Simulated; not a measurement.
Neutral moscovium inside a hard spherical wall (all orbitals vanish at R), configuration held at [Rn] 5f14 6d10 7s2 7p3 and not refilled when levels cross. Calculated with a radial shooting solver on a logarithmic mesh with Libxc functionals: scalar-relativistic Kohn-Sham, PBE, spin-polarised, spherical densities, point nucleus; open shells are filled with parallel spins first (spin-orbit coupling, left out, can overturn this in heavy ions). Eigenvalues in eV for spin up, with the zero of energy where the potential of the charges vanishes at infinity; a dash marks a level that is unbound or too diffuse for the functional's potential to be trusted. A positive occupied level is held by the wall or, in an anion where self-interaction has pushed it up, behind a barrier. The pressure on the wall is -dE/dV.

R (bohr)  E (hartree)  kinetic (hartree)    e(6p)    e(6d)    e(7s)   e(7p)  e(7d, empty)  e(6f, empty)  pressure (GPa)
free      -50657.7528          70741.305  -85.502  -21.568  -19.172  -4.770             -             -               0
12        -50657.7527          70741.307  -85.494  -21.561  -19.165  -4.765         1.031         3.049         0.00128
8         -50657.7463          70741.355  -85.181  -21.256  -18.890  -4.508         2.809         6.219           0.266
7         -50657.7328          70741.440  -84.776  -20.865  -18.546  -4.147         4.125         7.855            1.06
5         -50657.5540          70742.339  -82.152  -18.403  -16.419  -1.172        11.742        14.418            22.7
4         -50657.0162          70744.951  -77.921  -14.569  -12.811   4.947        24.295        22.380             153
3.5       -50656.1922          70748.863  -73.408  -10.482   -8.454  12.408        37.786        29.873             472
3         -50654.1223          70758.302  -65.178   -2.712    0.888  27.949        63.038        42.988            1690
2.5       -50648.2450          70783.379  -49.453   13.735   23.593  63.964        114.94        68.927            7330
2         -50628.7289          70859.853  -15.867   54.290   88.284  158.23        235.57        128.96           41100
1.5       -50546.6998          71152.379   84.657   185.22   314.17  450.15        574.54        303.65          346000

Timing: 11 timed runs behind this took 0.37 to 0.45 s of wall time each (median 0.41 s), on one thread (processor not recorded).
